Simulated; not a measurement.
Isolated molecules relaxed with PBE0-D4/def2-TZVP; ΔE leaves out vibrations. CCSD(T)/CBS is the MP2 limit (def2-TZVPP, def2-QZVPP) plus CCSD(T) − MP2 in def2-TZVPP, frozen cores. This one scheme is used for every species. DFT in def2-TZVPP. B3LYP here is the variant with VWN-RPA as its local correlation; programs differ in this. def2 core potentials past Kr. For Br, Sn outer-core shells are correlated without core-valence functions, which leaves a few kJ/mol of doubt a bond. Scalar relativity is left out up to krypton. Each species was taken in one conformer, which may not be the lowest.

`[OH][SnH]([OH])[Br]` + `C#CO` → `[OH][SnH2][Br]` + `OC#CO`  (formal exchange of groups at the Sn–O bond)

(1) Is it downhill or uphill in electronic energy at CCSD(T)/CBS, and by how much? (An estimate is asked.)

(2) What do these levels give: r2SCANh-D4, ωB97X-V, ωB97M-V, PBE-QIDH, PBE, PBE0, B3LYP, r2SCANh, LC-ωPBE, HF/def2-TZVPP, SCS-MP2/def2-TZVPP, CCSD/CBS(def2)? (Estimate.)

Largest T1 diagnostic among the species: 0.013.

Results:

(1) The calculation gave: Uphill: ΔE = +1.60 eV.

(2) The calculation gave: r2SCANh-D4 1.44, ωB97X-V 1.41, ωB97M-V 1.44, PBE-QIDH 1.43, PBE 1.31, PBE0 1.30, B3LYP 1.39, r2SCANh 1.44, LC-ωPBE 1.34, HF/def2-TZVPP 1.43, SCS-MP2/def2-TZVPP 1.57, CCSD/CBS(def2) 1.57 eV.

At CCSD(T), def2-SVP lies −0.35 eV from the extrapolated value and def2-TZVPP −0.08 eV. Leaving LDA and LC-ωPBE aside and taking each functional with its dispersion term where it has one, the values, not all of them listed here, spread over 0.18 eV, from HSE06-D4 to B2PLYP. LDA lies −0.15 eV from PBE without D4.

Wall times of runs on species here (5 to 7 atoms): LC-wPBE/def2-TZVPP single point (3 runs), 0.55 to 3 s each on 2 to 4 threads; PBE0-D4/def2-TZVP vibrational analysis (4 runs), 10 s to 1.7 min each on 2 to 4 threads, plus one NVIDIA H100 GPU for one of the runs. They ran on various AMD EPYC and Arm Neoverse processors (where recorded). Some hosts and some GPUs were shared, and the program was a development build.
